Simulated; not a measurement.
All-electron atom: Np41+ in [Kr] 4d10 4f6. Calculated with a radial shooting solver on a logarithmic mesh with Libxc functionals: scalar-relativistic Kohn-Sham, PBE, spin-polarised, spherical densities, finite nucleus; open shells are filled with parallel spins first (spin-orbit coupling, left out, can overturn this in heavy ions); Fermi nuclear charge, rms radius 5.7436 fm.

Unscreened Slater integrals over Kohn-Sham orbitals (cm^-1). They are taken over the spin-up orbitals.

integral,value
"F0(4f,4f)",650340
"F2(4f,4f)",346890
"F4(4f,4f)",227010
"F6(4f,4f)",166300
"F0(4f,4d)",620640
"F2(4f,4d)",309700
"F4(4f,4d)",201220
"G1(4f,4d)",319160
"G3(4f,4d)",219880
"G5(4f,4d)",161460
"F0(4f,4p)",623900
"F2(4f,4p)",315580
"G2(4f,4p)",252150
"G4(4f,4p)",184680
"F0(4f,4s)",645180
"G3(4f,4s)",231300
"F0(4d,4d)",604860
"F2(4d,4d)",308440
"F4(4d,4d)",209650
"F0(4d,4p)",607130
"F2(4d,4p)",311310
"G1(4d,4p)",389040
"G3(4d,4p)",248400
"F0(4d,4s)",624850
"G2(4d,4s)",311680
"F0(4p,4p)",610980
"F2(4p,4p)",318240
"F0(4p,4s)",628610
"G1(4p,4s)",420860
"F0(4s,4s)",648680

Derived for the open shells (J is the average intra-shell exchange parameter used in DFT+U). 4f: F4/F2 = 0.654, F6/F2 = 0.479, J = (286 F2 + 195 F4 + 250 F6)/6435 = 28760 cm^-1.

Time and hardware: the calculation behind this took 0.17 s (wall time) on one thread (processor not recorded).
